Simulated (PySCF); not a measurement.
Compound: Cu(CO)(OtBu), C5H9CuO2 (singlet state).
Geometry (PBE0-D3(BJ)/def2-SVP, Å), atoms numbered from 1 in this order:
```
atom  x, y, z in Å
Cu1    1.0052    0.9912    1.9777
C2     1.2337    1.1967    3.7390
O3     1.3408    1.3012    4.8616
O4     0.7877    0.8197    0.2369
C5    -0.0269   -0.0135   -0.5220
C6    -1.4880    0.1474   -0.0920
C7     0.1324    0.3995   -1.9872
C8     0.4111   -1.4697   -0.3398
H9    -2.1772   -0.4556   -0.7044
H10   -1.6041   -0.1625    0.9607
H11   -1.7821    1.2053   -0.1702
H12   -0.1593    1.4537   -2.1070
H13   -0.4816   -0.2166   -2.6626
H14    1.1878    0.3067   -2.2834
H15    0.2916   -1.7656    0.7161
H16    1.4749   -1.5719   -0.6027
H17   -0.1742   -2.1667   -0.9606
```

The calculation used delta-SCF UKS SCAN, pcX-2 on the ionised atom (unc-x2c-TZVPall on a metal), pcseg-1 elsewhere, spin-free X2C in PySCF. These are vertical core ionisation energies against the vacuum level, from separate self-consistent calculations with and without the core hole.

Some binding energies are withheld.

```csv
atom(s),bonded to,level,binding energy (eV)
C5,O and 3 C,C 1s,?
C6/C7/C8,C and 3 H,C 1s,289.96
O4,C and Cu,O 1s,?
Cu1,O and C,Cu 2p3/2,939.50
```

(1) What is the O 1s binding energy of O4?

(2) What is the C 1s binding energy of C5?

## Answers

(1) 535.90 eV (oxygen bonded to C and Cu).

(2) 291.30 eV (carbon bonded to 3 C and O). The other listed C 1s value is that of C6/C7/C8; the shift against it is +1.34 eV.

Lowest listed C 1s: C6/C7/C8, bonded to C and 3 H. Highest, 1.34 eV above it: C5, bonded to O and 3 C.

Problem. Which photon wavelength matches the O 1s of O4 threshold?

Solution. λ = hc/E = 12398.42 eV Å / 535.90 eV = 23.136 Å.

Topologically equivalent atoms share the value of their first member; where this conformer doesn't relate them by symmetry, their own values could differ. The list is incomplete; no value stands for C 1s of C2 or O 1s of O3 (hole states with ⟨S²⟩ of 1 or more are left out). The 2p values add to the ΔSCF energy of one spin-free hole a correction within the shell (spin–orbit coupling, ligand field). 2p1/2 minus 2p3/2 (ligand field included): Cu 20.66 eV. Satellites of the metal's 2p lines aren't described. Isolated species at its PBE0-D3(BJ)/def2-SVP geometry, gas phase. Metal 2p energies of this one-determinant scheme are less reliable than its 1s energies.

Timing: the PySCF run behind this (17 atoms in its input) took 2.2 min on one thread of Arm Neoverse V1, with a peak memory of 0.86 GiB. The host was shared, so the time is rough.
